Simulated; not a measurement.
The structure below was handed to an optimiser as a first guess. Ga(Et)2, ligands placed rigidly round Ga1: bent 150.

```xyz
15

Ga     0.0145     0.0087    -0.4121
C      2.1472     0.0087     0.1594
C      2.7201    -1.3773    -0.1113
H      2.2500     0.2641     1.2195
H      2.6886     0.7663    -0.4183
H      2.6486    -1.6240    -1.1715
H      2.1710    -2.1377     0.4483
H      3.7718    -1.4378     0.1784
C     -2.1258     0.0087     0.1614
C     -2.7401     1.3664    -0.1612
H     -2.2203    -0.2082     1.2314
H     -2.6424    -0.7868    -0.3872
H     -2.6811     1.5692    -1.2332
H     -2.2099     2.1655     0.3634
H     -3.7922     1.4143     0.1330
```
Charge 0, spin multiplicity 2.

Q: Does this structure survive relaxation with PBE0/def2-TZVP, unrestricted as run, and what comes out?

A: After 34 energy evaluations the energy has fallen by 16.3 kcal/mol and the intended bonds are there, in a shape that is bent, 118°. The end point (C2v): minimum.

Final geometry:
Bond lengths (Å): Ga1–C2 2.012, Ga1–C9 2.012, C2–C3 1.520, C2–H4 1.098, C2–H5 1.098, C3–H6 1.093, C3–H7 1.093, C3–H8 1.095, C9–C10 1.520, C9–H11 1.098, C9–H12 1.098, C10–H13 1.093, C10–H14 1.093, C10–H15 1.095; angles (°): C2–Ga1–C9 118.3, Ga1–C2–C3 117.4, Ga1–C2–H4 105.3, Ga1–C2–H5 105.3, C3–C2–H4 111.2, C3–C2–H5 111.1, H4–C2–H5 105.8, C2–C3–H6 111.6, C2–C3–H7 111.6, C2–C3–H8 112.0, H6–C3–H7 106.8, H6–C3–H8 107.3, H7–C3–H8 107.3, Ga1–C9–C10 117.4, Ga1–C9–H11 105.3, Ga1–C9–H12 105.3, C10–C9–H11 111.2, C10–C9–H12 111.1, H11–C9–H12 105.8, C9–C10–H13 111.6, C9–C10–H14 111.6, C9–C10–H15 112.0, H13–C10–H14 106.8, H13–C10–H15 107.3, H14–C10–H15 107.3.

At the end point <S²> = 0.75. Bonds are judged by distance (1.2 times the sum of covalent radii, 1.32 for bridging hydrogen, 1.5 where pieces are held stiffly; atoms across a flat four-ring of two O, N, S or halogen bridges, and doubly bridged s-block atoms, are not joined).
